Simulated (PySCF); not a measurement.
The aim was a calculation of C$_{4}$H$_{5}$Si (SMILES [C]1=CC=C[SiH2]1), doublet, geometry from GFN2-xTB with PySCF with CAMB3LYP/6-31G.

Here is a job for PySCF.
```python
from pyscf import gto, scf, dft

mol = gto.M(
    atom='''
C     0.450157   -1.249503   -0.253177
C    -0.851159   -1.190090   -0.474346
C    -1.451863    0.129664   -0.229754
C    -0.615959    1.090336    0.180268
Si    1.145825    0.400134    0.316118
H    -1.476325   -2.005144   -0.806906
H    -2.514400    0.262416   -0.387741
H    -0.955335    2.092226    0.387204
H     2.071071    0.995727   -0.643483
H     1.646384    0.370453    1.687323
''',
    basis='6-31g',
    charge=0,
    spin=1,
    verbose=4,
)

mf = dft.UKS(mol)
mf.xc = 'camb3lyp'
mf.omega = 0
mf.kernel()
```

What the program printed (banner, timings and long lists left out):

```
cycle= 8 E= -461.055531364373  delta_E= 0.00395  |g|= 0.0194  |ddm|= 0.12
cycle= 9 E= -461.052990075232  delta_E= 0.00254  |g|= 0.0151  |ddm|= 0.144
cycle= 10 E= -461.053337243932  delta_E= -0.000347  |g|= 0.0133  |ddm|= 0.0574
cycle= 11 E= -461.054110219848  delta_E= -0.000773  |g|= 0.0112  |ddm|= 0.0793
cycle= 12 E= -461.054206123514  delta_E= -9.59e-05  |g|= 0.00845  |ddm|= 0.101
cycle= 13 E= -461.051769076484  delta_E= 0.00244  |g|= 0.0141  |ddm|= 0.223
cycle= 14 E= -461.050799719645  delta_E= 0.000969  |g|= 0.016  |ddm|= 0.136
cycle= 15 E= -461.052983619053  delta_E= -0.00218  |g|= 0.00956  |ddm|= 0.189
cycle= 16 E= -461.054605627821  delta_E= -0.00162  |g|= 0.0114  |ddm|= 0.165
cycle= 17 E= -461.053994147282  delta_E= 0.000611  |g|= 0.00913  |ddm|= 0.0795
cycle= 18 E= -461.052886950801  delta_E= 0.00111  |g|= 0.0063  |ddm|= 0.159
cycle= 19 E= -461.052710192431  delta_E= 0.000177  |g|= 0.00596  |ddm|= 0.0254
cycle= 20 E= -461.052621683359  delta_E= 8.85e-05  |g|= 0.00576  |ddm|= 0.014
cycle= 21 E= -461.052304757592  delta_E= 0.000317  |g|= 0.00593  |ddm|= 0.0424
cycle= 22 E= -461.051602281237  delta_E= 0.000702  |g|= 0.00715  |ddm|= 0.0815
cycle= 23 E= -461.052732963631  delta_E= -0.00113  |g|= 0.00474  |ddm|= 0.137
cycle= 24 E= -461.052787273872  delta_E= -5.43e-05  |g|= 0.00496  |ddm|= 0.0102
cycle= 25 E= -461.052934961259  delta_E= -0.000148  |g|= 0.00484  |ddm|= 0.0192
cycle= 26 E= -461.053025210262  delta_E= -9.02e-05  |g|= 0.00493  |ddm|= 0.0116
cycle= 27 E= -461.052739856014  delta_E= 0.000285  |g|= 0.00469  |ddm|= 0.0367
cycle= 28 E= -461.053530917777  delta_E= -0.000791  |g|= 0.00573  |ddm|= 0.0951
cycle= 29 E= -461.052310503415  delta_E= 0.00122  |g|= 0.00494  |ddm|= 0.152
cycle= 30 E= -461.052001753775  delta_E= 0.000309  |g|= 0.00547  |ddm|= 0.0386
cycle= 31 E= -461.053302227616  delta_E= -0.0013  |g|= 0.00546  |ddm|= 0.165
cycle= 32 E= -461.052909312079  delta_E= 0.000393  |g|= 0.00492  |ddm|= 0.0479
cycle= 33 E= -461.052280702205  delta_E= 0.000629  |g|= 0.00493  |ddm|= 0.0832
cycle= 34 E= -461.051929450126  delta_E= 0.000351  |g|= 0.00554  |ddm|= 0.0433
cycle= 35 E= -461.052189180637  delta_E= -0.00026  |g|= 0.005  |ddm|= 0.0314
cycle= 36 E= -461.052193911626  delta_E= -4.73e-06  |g|= 0.00502  |ddm|= 0.00162
cycle= 37 E= -461.052741033294  delta_E= -0.000547  |g|= 0.00477  |ddm|= 0.0727
cycle= 38 E= -461.05161065874  delta_E= 0.00113  |g|= 0.00641  |ddm|= 0.139
cycle= 39 E= -461.052092373688  delta_E= -0.000482  |g|= 0.00519  |ddm|= 0.0537
cycle= 40 E= -461.052722944752  delta_E= -0.000631  |g|= 0.00466  |ddm|= 0.0822
cycle= 41 E= -461.053556405127  delta_E= -0.000833  |g|= 0.00582  |ddm|= 0.0996
cycle= 42 E= -461.052064378048  delta_E= 0.00149  |g|= 0.00523  |ddm|= 0.185
cycle= 43 E= -461.052005745435  delta_E= 5.86e-05  |g|= 0.00534  |ddm|= 0.0074
cycle= 44 E= -461.052102145149  delta_E= -9.64e-05  |g|= 0.00511  |ddm|= 0.0117
cycle= 45 E= -461.052156748278  delta_E= -5.46e-05  |g|= 0.00502  |ddm|= 0.00709
cycle= 46 E= -461.051782153217  delta_E= 0.000375  |g|= 0.0059  |ddm|= 0.0442
cycle= 47 E= -461.051657296594  delta_E= 0.000125  |g|= 0.00633  |ddm|= 0.0135
cycle= 48 E= -461.051404046147  delta_E= 0.000253  |g|= 0.00707  |ddm|= 0.0246
cycle= 49 E= -461.052001898128  delta_E= -0.000598  |g|= 0.00531  |ddm|= 0.0625
cycle= 50 E= -461.053685438339  delta_E= -0.00168  |g|= 0.00603  |ddm|= 0.206
SCF not converged.
SCF energy = -461.053685438339 after 50 cycles  <S^2> = 1.0062171  2S+1 = 2.2416219
```

**Question.** What went wrong, and how is it mended?

**Answer.** mf.omega = 0 was set on a range-separated functional. The run doesn't converge: `SCF not converged.`. Mend: drop the line.
```diff
 mf.xc = 'camb3lyp'
-mf.omega = 0
 mf.kernel()
```
The mended run converges to -444.60543 Eh.
